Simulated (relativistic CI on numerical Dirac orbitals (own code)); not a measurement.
## Slater and spin-orbit integrals, Ac II

Method of calculation: Dirac-Coulomb-Breit CI, separate exchange-only KLI orbitals for each configuration, QED by a radiative potential, valence Slater integrals scaled by 0.85, P86 correlation energy added to each configuration (own radial code, finite nucleus).

Slater integrals F^k, G^k are unscaled and averaged over j, outside the closed core [Rn]; ζ comes from projecting the Hamiltonian with its Breit term on Σ l·s of the shell.

- 7s6d: G^2(7s,6d) = 21159, ζ(6d) = 754.75 cm⁻¹; <r>(7s) = 4.104, <r^2>(7s) = 18.82, <r>(6d) = 3.307, <r^2>(6d) = 12.71 (bohr units).
- 6d²: F^2(6d,6d) = 30930, F^4(6d,6d) = 20348, ζ(6d) = 631.88 cm⁻¹; <r>(6d) = 3.347, <r^2>(6d) = 13.03 (bohr units).
- 7s7p: G^1(7s,7p) = 24182, ζ(7p) = 4022.5 cm⁻¹; <r>(7s) = 4.01, <r^2>(7s) = 17.97, <r>(7p) = 5.21, <r^2>(7p) = 30.3 (bohr units).

(1) Give the Racah parameters of the d shell in 6d².

In this model ζ of a weakly bound d, f or g electron outside closed shells comes out too small, for d by up to a factor of two or three and at times with the wrong sign; that of an outer p electron is too small as well.

For a near-neutral ion this model can misplace configurations by up to about 10,000 cm⁻¹ (more where the count of f electrons changes) and terms by 10 to 25 % of their spread. Rates follow the energies as ν³ (E1, M1) or ν⁵ (E2), so they and the lifetimes can be off by large factors. The fine structure of a lone outer electron comes out too small, for d and f at times inverted, and misplaced configurations move strength between like terms. 20 of the 24 excited levels that our extract of the measured tables holds in this range could be paired (the sources list more); they are missed by 1665 cm⁻¹ on average and 9067 at most, and levels without a partner can miss by more.

Averages of the first 10 configurations, taken without configuration mixing, which lowers the lowest level and can move excited configurations by several eV; other configurations of the list can lie among them:

| Configuration | Parity | States | Average energy above the lowest level (eV) |
| --- | --- | --- | --- |
| 7s² | even | 1 | 0.5 |
| 7s6d | even | 20 | 1.0 |
| 6d² | even | 45 | 2.2 |
| 7s7p | odd | 12 | 3.4 |
| 6d7p | odd | 60 | 4.3 |
| 7s5f | odd | 28 | 5.0 |
| 7p² | even | 15 | 7.4 |
| 7s7d | even | 20 | 7.2 |
| 5f6d | odd | 140 | 6.4 |
| 5f² | even | 91 | 11.3 |

Results:

(1) B = F²/49 − 5F⁴/441 = 401 cm⁻¹ and C = 35F⁴/441 = 1615 cm⁻¹; values fitted to spectra at such low charge are typically 15 to 30 % smaller.

Run time: the run behind this needed 3.8 s (wall time) on one thread (processor not recorded).
